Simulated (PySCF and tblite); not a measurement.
Results of a calculation; reference values are marked as such.
C₅H₃BrO₂S, numbered as in [O:1]=[c:2]1[cH:3][c:4]([SH:5])[c:6]([Br:7])[cH:8][o:9]1.

First level. Free energies: PBE0-D3(BJ)/pcSseg-1 on GFN2-xTB structures plus GFN2-xTB thermal terms, symmetry and mirror images included. Conformers within 2.5 kcal/mol (GFN2-xTB free energy) were kept, 2 at most. GIAO shieldings: PBE0/pcSseg-1. Shifts are against TMS (¹H), TMS (¹³C) at the same level. Run with PySCF (density fitting) and tblite.

It gives, at 298.15 K, with 2 conformers (largest weight 55 %): ¹H: 7.73 (H8, 1H), 6.26 (H3, 1H) ppm. ¹³C: 163.8 (C4), 159.8 (C2), 159.1 (C8), 120.4 (C6), 114.5 (C3) ppm.

Second level: GFN2-xTB geometries, energies B3LYP-D3(BJ)/cc-pVDZ (IEF-PCM, acetone), shieldings wB97X-D/pcSseg-1 (IEF-PCM, acetone), on up to 2 of the same conformers.

(1) How do the averaged shifts change?

The minima are those of GFN2-xTB; planar forms about aryl–S or allylic bonds may be saddles in DFT. Spin–orbit effects of the heavy atoms on shieldings are missing. Other tautomers (keto or thione forms) aren't considered and may dominate. H on N, O and S are left out: they exchange, and hydrogen bonds move them by several ppm. At a carbon that bears Br the missing effect is some 10 ppm, beside I tens of ppm. Shifts are unscaled: against experiment ¹³C can be off by 15 ppm or more and ¹H by 0.8 ppm.

Results:

(1) 
```csv
signal,first,second,change (ppm)
H3,6.26,6.53,0.27
H8,7.73,8.07,0.33
C2,159.8,166.2,6.4
C3,114.5,114.6,0.1
C4,163.8,171.9,8.1
C6,120.4,121.0,0.6
C8,159.1,163.3,4.2
```

The largest weight becomes 68 %.


Conformer gaps in cc-pVDZ or pcSseg-1 on xTB geometries can be 2 kcal/mol off for S=O, P=O and other polar bonds.

Timing: of two timed runs behind this (inputs of 12 atoms), the shorter took 61 s of wall time and the longer 1.9 min, on one thread of Arm Neoverse V1. The hosts were shared with other jobs, which can slow a run.
